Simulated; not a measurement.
Charge is removed step by step from the 5s down level of neutral tennessine, starting from [Kr] 4d10 4f14 5s(up 1, down 1) 5p6 5d10 5f14 6s2 6p6 6d10 7s2 7p5. All-electron calculation, scalar-relativistic Kohn-Sham, SCAN, spin-polarised, spherical densities, finite nucleus; open shells are filled with parallel spins first (spin-orbit coupling, left out, can overturn this in heavy ions); meta-GGA in the generalised Kohn-Sham scheme; Fermi nuclear charge, rms radius 6.13 fm (estimated from 0.836 A^(1/3) + 0.57 fm). Program: a radial shooting solver on a logarithmic mesh with Libxc functionals.

| removed (e) | E - E(0) (eV) | eigenvalue (eV) |
|---|---|---|
| 0 | 0.000 | -992.38 |
| 0.25 | 248.43 | -999.03 |
| 0.5 | 498.54 | -1005.8 |
| 0.75 | 750.34 | -1012.6 |

The mean slope of the eigenvalue, de/dn, is 26.9 eV per electron.

Time and hardware: 4 timed runs behind this took 0.51 to 0.53 s of wall time each, on one thread (processor not recorded).
